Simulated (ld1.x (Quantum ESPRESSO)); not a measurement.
## Logarithmic derivatives: N (Z = 7), TM semilocal

```json
{"Element": "nitrogen", "Generator": "ld1.x (Quantum ESPRESSO) 7.5", "Type": "norm-conserving Troullier–Martins (semilocal form)", "Functional": "PBE", "Relativity": "scalar-relativistic", "Frozen core": "[He]", "Valence charge": "5", "Reference configuration": "2s2 2p2.5 (charge +0.5)", "Partial waves": "2s (bound): rc 0.95 bohr; 2p (bound): rc 1.05 bohr", "Local potential": "the p channel", "Core correction": "Bessel-smoothed model core inside 0.55 bohr"}
```

The phase is arctan(r·u′/u) with u = r·R(r), unwrapped; energies in Ry, scanned from -4 to 5 Ry. A pole is an energy at which the radial function vanishes at the test radius. The pseudo phase is shifted by a multiple of π to meet the all-electron one at the reference energy, and phase errors are pseudo minus all-electron; the curves can meet again beyond the range given. Levels narrower than the energy grid can be missing from the lists of poles.

| channel | radius (bohr) | reference energy (Ry) | poles, all-electron | poles, pseudo | unbroken range about the reference energy with phases within 0.05 rad | phase error 1 Ry above the reference energy (rad) |
| --- | --- | --- | --- | --- | --- | --- |
| s | 1.15 | -1.85 | none | none | the whole range | -0.001 |
| p | 1.15 | -0.99 | 3.89 | 4.02 | the whole range | +0.002 |

Phases in the s channel:

```csv
E (Ry),all-electron,pseudo
-4.00,0.691,0.689
-3.76,0.623,0.622
-3.52,0.545,0.543
-3.28,0.455,0.454
-3.04,0.352,0.351
-2.80,0.235,0.235
-2.56,0.106,0.106
-2.32,-0.033,-0.033
-2.08,-0.178,-0.178
-1.84,-0.322,-0.322
-1.60,-0.461,-0.461
-1.36,-0.589,-0.590
-1.12,-0.705,-0.706
-0.88,-0.807,-0.808
-0.64,-0.897,-0.898
-0.40,-0.975,-0.976
-0.16,-1.042,-1.044
0.08,-1.101,-1.103
0.32,-1.152,-1.154
0.56,-1.197,-1.200
0.80,-1.237,-1.240
1.04,-1.272,-1.275
1.28,-1.303,-1.307
1.52,-1.331,-1.335
1.76,-1.357,-1.361
2.00,-1.380,-1.385
2.24,-1.401,-1.406
2.48,-1.421,-1.426
2.72,-1.438,-1.444
2.96,-1.455,-1.461
3.20,-1.470,-1.476
3.44,-1.485,-1.491
3.68,-1.498,-1.505
3.92,-1.511,-1.518
4.16,-1.522,-1.530
4.40,-1.534,-1.542
4.64,-1.544,-1.553
4.88,-1.555,-1.563
```

The run behind this took 0.51 s on one thread (processor not recorded).
